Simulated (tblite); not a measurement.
Input of a run (GFN2-xTB geometry optimisation, gas phase (tblite 0.8.0)), started from a force field or distance geometry:
```
{"job": {"kind": "relax", "xc": "GFN2-xTB", "basis": "xTB"}, "charge": 0, "multiplicity": 1}
F     -2.964200     1.212200     0.405500
C     -2.056400     0.291400     0.855600
F     -1.158900     0.895200     1.757300
F     -2.685900    -0.748600     1.523800
C     -1.245900    -0.291200    -0.283700
C     -0.539300     0.877100    -0.948700
C      0.752600     0.233700    -1.433200
N      1.095600    -0.708300    -0.398600
Si     2.355100    -0.164100     0.713300
C     -0.127700    -1.125400     0.248400
H     -1.901300    -0.827800    -1.013800
H     -0.259600     1.637900    -0.169000
H     -1.109800     1.314000    -1.760700
H      1.527500     1.012700    -1.588500
H      0.590100    -0.298100    -2.391500
H      3.348800     0.598700    -0.025800
H      1.859500     0.704600     1.783200
H      2.907200    -1.363700     1.369400
H     -0.281600    -2.208700     0.005500
H     -0.110900    -1.031100     1.348700
```

Output (eV, eV/Å):
```
step      E/eV     max force
  0    -943.98903    2.244
  1    -944.24824    1.418
  2    -944.35546    0.567
  3    -944.39811    0.483
  4    -944.42863    0.376
  5    -944.44685    0.485
  6    -944.47144    0.498
  7    -944.48868    0.399
  8    -944.50159    0.335
  9    -944.51290    0.282
 10    -944.52572    0.380
 11    -944.53831    0.395
 12    -944.54791    0.211
 13    -944.55408    0.158
 14    -944.55900    0.173
 15    -944.56395    0.222
 16    -944.56825    0.152
 17    -944.57122    0.114
 18    -944.57309    0.086
 19    -944.57445    0.088
 20    -944.57566    0.093
 21    -944.57689    0.087
 22    -944.57815    0.087
 23    -944.57929    0.082
 24    -944.58011    0.062
 25    -944.58067    0.054
 26    -944.58118    0.057
 27    -944.58171    0.060
 28    -944.58228    0.054
 29    -944.58287    0.063
 30    -944.58352    0.066
 31    -944.58424    0.067
 32    -944.58492    0.056
 33    -944.58547    0.047
 34    -944.58593    0.050
 35    -944.58646    0.068
 36    -944.58716    0.082
 37    -944.58793    0.061
 38    -944.58856    0.053
 39    -944.58906    0.073
 40    -944.58965    0.082
 41    -944.59051    0.075
 42    -944.59162    0.082
 43    -944.59280    0.092
 44    -944.59395    0.080
 45    -944.59523    0.102
 46    -944.59678    0.109
 47    -944.59830    0.081
 48    -944.59935    0.070
 49    -944.60003    0.058
 50    -944.60061    0.054
 51    -944.60120    0.057
 52    -944.60178    0.055
 53    -944.60229    0.077
 54    -944.60294    0.061
 55    -944.60378    0.065
 56    -944.60445    0.052
 57    -944.60488    0.052
 58    -944.60533    0.047
 59    -944.60582    0.052
 60    -944.60639    0.066
 61    -944.60695    0.058
 62    -944.60750    0.054
 63    -944.60797    0.054
 64    -944.60832    0.041
 65    -944.60859    0.032
 66    -944.60882    0.034
 67    -944.60910    0.043
 68    -944.60948    0.049
 69    -944.60992    0.049
 70    -944.61034    0.048
 71    -944.61074    0.043
 72    -944.61115    0.051
 73    -944.61157    0.048
 74    -944.61194    0.049
 75    -944.61225    0.045
 76    -944.61255    0.042
 77    -944.61285    0.045
 78    -944.61316    0.043
 79    -944.61345    0.050
 80    -944.61379    0.060
 81    -944.61428    0.057
 82    -944.61499    0.059
 83    -944.61578    0.056
 84    -944.61639    0.043
 85    -944.61673    0.043
 86    -944.61693    0.039
 87    -944.61711    0.030
 88    -944.61729    0.032
 89    -944.61740    0.027
 90    -944.61746    0.020
 91    -944.61751    0.016
 92    -944.61756    0.017
 93    -944.61761    0.021
 94    -944.61766    0.015
 95    -944.61769    0.014
 96    -944.61772    0.011
 97    -944.61775    0.015
 98    -944.61778    0.013
 99    -944.61780    0.008
```

Summarise the run.

The energy falls by 0.629 eV over 99 L-BFGS steps, the largest force on an atom goes from 2.24 to 0.008 eV/Å, and the atoms move by 0.337 Å rms after alignment. The bond that changes most is C2–F3 (CF3 carbon to fluorine of a CF3 group), which shortens by 0.069 Å. Bonds longer at the end by more than 0.005 Å: 4 of 20; shorter: 12. Among the angles that change most is Si9–N8–C10, from 114.2° to 123.0°. Among the dihedrals that turn most is H11–C5–C10–N8, from 104° to 136°. The energy never rose by more than 1e-5 eV on the way. The first step brought 41 % of the lowering.

What are the final bond lengths?

F1–C2 1.345 Å, C2–F3 1.340 Å, C2–F4 1.344 Å, C2–C5 1.514 Å, C5–C6 1.539 Å, C6–C7 1.537 Å, C7–N8 1.443 Å, N8–Si9 1.725 Å, N8–C10 1.440 Å, C5–C10 1.551 Å, C5–H11 1.092 Å, C6–H12 1.091 Å, C6–H13 1.088 Å, C7–H14 1.087 Å, C7–H15 1.099 Å, Si9–H16 1.462 Å, Si9–H17 1.468 Å, Si9–H18 1.462 Å, C10–H19 1.098 Å, C10–H20 1.089 Å. Numbering counts from 1 in the input's order; the species is `FC(F)(F)[C@H]1CCN([SiH3])C1`.

Its GFN2-xTB frequencies are all real (lowest 46 cm⁻¹). The numbers are those of one conformer. 3 starts were optimised and ended at 0.00, 0.29 and 0.37 kcal/mol (GFN2-xTB); the lowest of these is shown.

The numbers are calculated, not measured.

Wall times with 20 atoms in the input: GFN2-xTB geometry optimisation, 0.86 s; GFN2-xTB harmonic vibrations run, 0.92 s. They ran on one thread of Arm Neoverse V1. The times give a sense of scale, and aren't a controlled comparison. The hosts were shared, so the times are rough.
